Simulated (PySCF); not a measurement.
Start geometry of `N#C[Si@@H]1C[C@@H](F)OC[C@@H]1F` from GFN2-xTB (Å):
```
atom  x, y, z in Å
N1     3.618    1.715    0.359
C2     2.594    1.192    0.488
Si3    0.967    0.299    0.755
C4     0.876   -1.189   -0.406
C5    -0.635   -1.578   -0.494
F6    -1.046   -1.960    0.784
O7    -1.463   -0.597   -0.959
C8    -1.673    0.550   -0.148
C9    -0.457    1.408    0.146
F10   -0.067    2.024   -1.040
H11    0.805   -0.011    2.192
H12    1.414   -2.056   -0.056
H13    1.147   -0.934   -1.421
H14   -0.810   -2.439   -1.129
H15   -2.116    0.230    0.823
H16   -2.433    1.136   -0.690
H17   -0.737    2.223    0.805
```

**Question.** What comes out of this run: PBE0-D3(BJ)/def2-SVP geometry optimisation, gas phase (PySCF 2.14.0)?

**Answer.** 
```
atom  x, y, z in Å
N1     2.592    2.947   -0.723
C2     1.927    2.114   -0.266
Si3    0.876    0.773    0.466
C4     1.147   -0.853   -0.429
C5    -0.035   -1.766   -0.129
F6    -0.043   -2.011    1.233
O7    -1.254   -1.261   -0.518
C8    -1.766   -0.153    0.196
C9    -0.952    1.121    0.063
F10   -0.990    1.555   -1.254
H11    1.144    0.736    1.927
H12    2.089   -1.348   -0.152
H13    1.170   -0.650   -1.511
H14    0.061   -2.739   -0.637
H15   -1.877   -0.400    1.266
H16   -2.769    0.018   -0.222
H17   -1.407    1.897    0.703
```

The energy falls by 2.8 kcal/mol over 8 energy and gradient evaluations, the largest force component goes from 0.0398 to 4.0e-04 Eh/bohr, and the atoms move by 0.037 Å rms after alignment. The bond that changes most is C4–C5 (sp3 carbon bound to silicon to sp3 C–F carbon), which shortens by 0.040 Å. Bonds longer at the end by more than 0.005 Å: 6 of 17; shorter: 7. Among the angles that change most is C5–C4–H13, from 104.4° to 108.7°. Rotational constants go from 1841, 878.8, 693.0 to 1886, 882.6, 701.6 MHz. The orientation of the end geometry is arbitrary; only internal coordinates are fixed.

The run used 179 basis functions and 61 SCF cycles in all. Hardware: an Intel Xeon 6975P-C with one thread, shared host with 192 logical CPUs at a one-minute load of 50. Cost: 87 s wall, 0.78 GiB resident at most.

No PBE0-D3(BJ)/def2-SVP frequencies stand behind this structure, so it isn't proved a minimum. One conformer, not necessarily the lowest.
